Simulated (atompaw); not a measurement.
**Pseudopotential generation for Pa: PAW (atompaw), PBEsol, scalar-relativistic.**

Input for atompaw 4.2.0.5:

```
Pa 91
GGA-PBESOL scalarrelativistic loggrid 2001 logderivrange -5 5 251
7 7 6 5 0 0
7 1 0
6 2 1
5 3 2
0 0 0
c
c
c
c
c
v
v
c
c
c
c
v
v
c
c
c
v
c
v
3
3.00 2.75 2.60 2.60
n
n
y
0.3
n
y
0.7
n
custom polynom2 7 10 vanderbiltortho sinc
bessel
2.65
2.05
2.75
3.00
2.85
3.00
1.20
3.00
PWSCFOUT
UPFDX 0.0125d0 UPFXMIN -7.d0 UPFZMESH 91.d0
END
```

Command:

```bash
atompaw < Pa.input > Pa.log
```

The program printed (summary file):

```
Completed calculations for Pa (AE)

 Exchange-correlation type: GGA, Perdew-Burke-Ernzerhof modified (PBEsol)

 Radial integration grid is logarithmic
 r0 =   7.6178356E-05 h =   6.9322304E-03   n =      2001 rmax =   8.0000000E+01

 Scalar relativistic calculation

 AEatom converged in  33 iterations
   nz     =  91.00
   delta  =       2.429401600669E-13

 All Electron Orbital energies:
  n  l      occupancy      energy
  1  0      2.0000000E+00 -8.3066773E+03
  2  0      2.0000000E+00 -1.5466393E+03
  3  0      2.0000000E+00 -3.8896218E+02
  4  0      2.0000000E+00 -9.8334278E+01
  5  0      2.0000000E+00 -2.1654140E+01
  6  0      2.0000000E+00 -3.3611843E+00
  7  0      2.0000000E+00 -3.0825456E-01
  2  1      6.0000000E+00 -1.2890227E+03
  3  1      6.0000000E+00 -3.1728831E+02
  4  1      6.0000000E+00 -7.4922817E+01
  5  1      6.0000000E+00 -1.4467291E+01
  6  1      6.0000000E+00 -1.6475374E+00
  7  1      0.0000000E+00 -8.3911412E-02
  3  2      1.0000000E+01 -2.5423898E+02
  4  2      1.0000000E+01 -5.1067249E+01
  5  2      1.0000000E+01 -6.8404868E+00
  6  2      1.0000000E+00 -1.7539434E-01
  4  3      1.4000000E+01 -2.5643881E+01
  5  3      2.0000000E+00 -1.7436306E-01

 Total energy
   Total                    :   -54398.43303641430975

 ---
 Completed calculations for Pa (SC)

 Exchange-correlation type: GGA, Perdew-Burke-Ernzerhof modified (PBEsol)

 Radial integration grid is logarithmic
 r0 =   7.6178356E-05 h =   6.9322304E-03   n =      2001 rmax =   8.0000000E+01

 Scalar relativistic calculation

 SCatom converged in   5 iterations
   nz     =  91.00
   delta  =       5.417709246030E-15

 Valence Electron Orbital energies:
  n  l      occupancy      energy
   6  0      2.0000000E+00 -3.3611843E+00
   7  0      2.0000000E+00 -3.0825457E-01
   6  1      6.0000000E+00 -1.6475374E+00
   7  1      0.0000000E+00 -8.3911413E-02
   6  2      1.0000000E+00 -1.7539434E-01
   5  3      2.0000000E+00 -1.7436306E-01

 Total energy
   Total                    :   -54398.43303642963292
   Valence                  :     -982.31959079869443

 PAW parameters:
       lmax =            3
         rc =    3.0133648230640806
        irc =         1528
   rc_shape =    2.7536738258892535
    rc_vloc =    2.6051142603703599
    rc_core =    2.6051142603703599
   Vloc: truncated form - Vps(r)=A.sin(qr)/r for r<rc
   Projector type: improved polynomial pseudization + Vanderbilt ortho.
   Sinc^2 compensation charge shape zeroed at   2.7537E+00

 Number of basis functions     8
 No.   n  nodes  l      Energy         Cp coeff         Occ
  1    6    5    0   -0.3361184E+01 -0.1130577E+01  0.2000000E+01
  2    7    6    0   -0.3082546E+00  0.2928885E+02  0.2000000E+01
  3    6    4    1   -0.1647537E+01 -0.1213478E+02  0.6000000E+01
  4    7    5    1   -0.8391141E-01  0.2362787E+03  0.0000000E+00
  5    6    3    2   -0.1753943E+00  0.2691385E+03  0.1000000E+01
  6  999    4    2    0.3000000E+00  0.2576168E+02  0.0000000E+00
  7    5    1    3   -0.1743631E+00 -0.2730813E+00  0.2000000E+01
  8  999    2    3    0.7000000E+00  0.3142333E+01  0.0000000E+00

 Eigenvalues of overlap operator (in the basis of projectors):
    1        5.88490751E-01
    2        6.55399695E-01
    3        1.82329863E+00
    4        1.83294459E+00
    5        9.56461009E+00
    6        1.22327777E+03
    7        5.57043589E+05
    8        5.89321382E+05

 Orbital leakage outside PAW augmentation regions
   orb  is_core?  %out_of_sphere
   1 0    T           0.00
   2 0    T           0.00
   3 0    T           0.00
   4 0    T          -0.00
   5 0    T           0.00
   6 0    F           0.68
   7 0    F          79.48
   2 1    T           0.00
   3 1    T           0.00
   4 1    T           0.00
   5 1    T           0.00
   6 1    F           5.06
   7 1    F          95.46
   3 2    T           0.00
   4 2    T           0.00
   5 2    T           0.00
   6 2    F          51.11
   4 3    T           0.00
   5 3    F           6.76

 Summary of PAW energies
   Total valence energy     :   -982.31886722140302
   Smooth energy            :     26.06636514590382
   One center               :  -1008.38523236730680
   Smooth kinetic           :     18.62354304431028
   Vloc energy              :      4.25558897485716
   Smooth exch-corr         :     -4.96442577270670
   One-center xc            :   -907.07504640494801
```

The run took about 8.9 s on one core of a shared server CPU.
